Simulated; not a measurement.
Values are calculated unless marked as measured or tabulated.
The fermium ion Fm3+, 97 electrons, occupied as [Xe] 4f14 5d10 5f11 6s1 6p6 7s1 (not the ground configuration). Code: a radial shooting solver on a logarithmic mesh with Libxc functionals. Model: scalar-relativistic Kohn-Sham, PBE, spin-unpolarised, spherical densities, point nucleus.

Local quantities along the radius. ELF = 1/(1 + alpha^2) is the electron localisation function; alpha = (tau - tau_W)/tau_unif compares the Pauli kinetic energy density with that of the uniform gas. tau is taken from the large components.

r (bohr)	ELF	alpha
0.0005029	1.000	0.01360
0.000687	1.000	0.01567
0.0009385	1.000	0.01853
0.001272	0.999	0.02257
0.001738	0.999	0.02893
0.002374	0.998	0.03942
0.003243	0.997	0.05814
0.004431	0.991	0.09494
0.006005	0.971	0.1724
0.008203	0.885	0.3608
0.01121	0.614	0.7929
0.01531	0.352	1.356
0.02092	0.412	1.195
0.02835	0.666	0.7085
0.03873	0.740	0.5926
0.05291	0.499	1.003
0.07228	0.370	1.304
0.09796	0.652	0.7313
0.1338	0.605	0.8072
0.1828	0.323	1.446
0.2498	0.664	0.7107
0.3412	0.601	0.8149
0.4625	0.296	1.542
0.6318	0.635	0.7579
0.8631	0.507	0.9861
1.179	0.423	1.168
1.611	0.458	1.089
2.183	0.230	1.828
2.983	0.125	2.644
4.075	0.346	1.373
5.567	0.610	0.7999
7.605	0.433	1.145

On this mesh the ELF has minima near r = 0.018, 0.062, 0.18, 0.46, 1.2, 3.0 bohr, which separate the shells, and maxima near 0.039 (0.74), 0.11 (0.70), 0.29 (0.71), 0.63 (0.64), 1.4 (0.46), 5.6 (0.61).

Timing: the calculation behind this took 0.32 s of wall time on one thread (processor not recorded).
